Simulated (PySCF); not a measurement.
Atom-mapped SMILES (the numbers label the heavy atoms): `[GeH3:1][P:2]([GeH3:3])[GeH3:4]`; H(Xn) means a hydrogen on atom n.

Geometry: PBE0-D3(BJ)/def2-SVP; GIAO shifts from PySCF 2.14.0 with density-fitted response routines, gas phase, non-relativistic, averaged over equivalent atoms.

At PBE0/pcSseg-1 (192 basis functions, 42 s wall time on 1 thread of an Intel Xeon Platinum 8259CL, shared host):
```tsv
atoms	δ (ppm)
Ge1/Ge3/Ge4	-208.1
P2	-345.4
H(Ge1)/H(Ge3)/H(Ge4)	4.14
```

δ = σ(ref) − σ, references computed at the same level: GeMe4 for 73Ge (1330.28 ppm); H3PO4 for 31P (310.13 ppm); 1H (31.27 ppm) vs TMS.

Task: Estimate the result of repeating the calculation with CAM-B3LYP/pcSseg-2.

Result: 
```csv
atoms,δ at CAM-B3LYP/pcSseg-2,change
Ge1/Ge3/Ge4,-204.7,+3.4
P2,-340.6,+4.8
H(Ge1)/H(Ge3)/H(Ge4),4.11,-0.03
```

Referencing at the same level of theory: GeMe4 for 73Ge (σ = 1313.26 ppm); H3PO4 for 31P (σ = 283.70 ppm); TMS for 1H (σ = 31.34 ppm).

The largest change is at P2 (phosphorus bonded to 3 Ge). Cost: 358 basis functions, 3.2 min wall time on 1 thread of an Intel Xeon Platinum 8259CL, shared host.

Relativistic effects, spin–orbit coupling among them, are left out; they matter for Ge and for the light atoms bonded to it. Experimental scales use liquid or dissolved standards, which lie at an offset from isolated H3PO4.
